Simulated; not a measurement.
Reactions of C4H7FS, SMILES `CC=C(F)CS`.

Isolated molecules relaxed with PBE0-D4/def2-TZVP; ΔE leaves out vibrations. CBS: MP2 limit from def2 TZ/QZ plus the TZ coupled-cluster correction, frozen cores. This one scheme is used for every species. Double bonds are as drawn, so ΔE can hold a change between cis and trans. Functionals use def2-TZVPP. Triplets are unrestricted, without spin–orbit coupling. Each species was taken in one conformer, which may not be the lowest.

```csv
reaction,PBE0-D4 (eV),CCSD(T)/CBS(def2) (eV)
`C/C=C(\F)CS` → `[CH2]` (triplet) + `C=C(F)CS`,4.61,4.62
`C/C=C(\F)CS` + `CO[SiH3]` → `CO[SiH2]CS` + `C/C=C\F`,-0.25,-0.26
`C/C=C(\F)CS` → `CC(C)(F)C=S`,0.05,-0.08
`C/C=C(\F)CS` + H₂ → `C/C=C\F` + CH₃SH,-0.40,-0.40
`C/C=C(\F)CS` → `C=CC(C)(F)S`,0.09,-0.01
`C/C=C(\F)CS` → `CC(=S)C(C)F`,-0.12,-0.20
```

Largest T1 diagnostic: 0.014, for `CC(=S)C(C)F`.

Wall-clock times of runs on species here: PBE0-D4/def2-TZVP vibrational analysis (6 runs), 0.15 s to 3.5 min each. They ran on 2 to 4 threads of AMD EPYC 7R13 or Intel Xeon 6975P-C (where recorded). Some shared hosts; development build.
